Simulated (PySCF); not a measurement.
Several orderings of computed values.

All species are isolated and taken at one optimised geometry (atoms past krypton carry core potentials, spin–orbit coupling is left out). Electronic properties by PySCF.

The conformers computed, where there is a choice (atom-mapped SMILES and torsion angles):
- `[CH3:1][GeH2:2][NH2:3]`: H–N3–Ge2–C1 64°, H–N3–Ge2–C1 -172°

The conformers of `ClB(Cl)[SiH]1CCOCC1` aren't listed.

Task: Rank by lowest triplet excitation (Tamm–Dancoff), highest first (TDA B3LYP/def2-SVPD at PBE0-D3(BJ)/def2-SVP geometries).
A. `[F][Al]([F])([F])<-[PH3]`
B. `FC(F)(F)[Se]C(F)(F)F`
C. `ClB(Cl)[SiH]1CCOCC1`
D. `CC[Si](Br)(Br)CC`

Result: A (6.84 eV), D (6.03 eV), B (4.16 eV), C (3.55 eV).

Task: Rank by static isotropic polarisability, lowest first (B3LYP/def2-SVPD at PBE0-D3(BJ)/def2-SVP geometries).
A. `FC(F)(F)[Se]C(F)(F)F`
B. `ClB(Cl)[SiH]1CCOCC1`
C. `CC[Si](Br)(Br)CC`
D. `[F][Al]([F])([F])<-[PH3]`

Result: D (48.7 au), A (58.3 au), C (117.8 au), B (120.0 au).

Task: Rank by smallest rotational constant, lowest first (PBE0-D3(BJ)/def2-SVP).
A. `[H][In]([H])([H])<-[S](C)C`
B. `[GeH2]([CH3])[NH2]`
C. `[F][Al]([F])([F])<-[PH3]`
D. `[GeH3][SiH2][GeH3]`

Result: D (0.761 GHz), A (1.172 GHz), C (1.928 GHz), B (4.456 GHz).

Task: By how much do the two ends of that ranking differ?

Result: By 3.695 GHz, between `[CH3][GeH2][NH2]` and `[H][Si]([H])([GeH3])[GeH3]`.

Task: Rank by lowest singlet excitation, lowest first (TDDFT B3LYP/def2-SVPD at PBE0-D3(BJ)/def2-SVP geometries).
A. `FC(F)(F)[Se]C(F)(F)F`
B. `CC[Si](Br)(Br)CC`
C. `[F][Al]([F])([F])<-[PH3]`
D. `B(Cl)([SiH]1CCOCC1)Cl`

Result: D (4.06 eV), A (4.71 eV), B (6.44 eV), C (7.88 eV).

Task: Give the two extremes of that set as wavelengths.

Result: `ClB(Cl)[SiH]1CCOCC1`: 305 nm; `[F][Al]([F])([F])<-[PH3]`: 157 nm.

Task: Rank by HOMO–LUMO gap, highest first (B3LYP/def2-SVPD at PBE0-D3(BJ)/def2-SVP geometries).
A. `ClB(Cl)[SiH]1CCOCC1`
B. `[F][Al]([F])([F])<-[PH3]`
C. `CC[Si](Br)(Br)CC`
D. `FC([Se]C(F)(F)F)(F)F`

Result: B (8.82 eV), C (7.42 eV), D (6.08 eV), A (4.86 eV).

Task: By how much do the two ends of that ranking differ?

Result: By 3.96 eV, between `[F][Al]([F])([F])<-[PH3]` and `ClB(Cl)[SiH]1CCOCC1`.

Wall times: PBE0-D3(BJ)/def2-SVP geometry optimisation (4 runs, 8 to 13 atoms), 27 to 41 s each; TDDFT B3LYP/def2-SVPD (4 runs, 8 to 18 atoms), 25 s to 17 min each. They ran on one thread of various Arm Neoverse and Intel Xeon processors. This isn't a like-for-like benchmark. The hosts were shared with other jobs, which can slow a run.
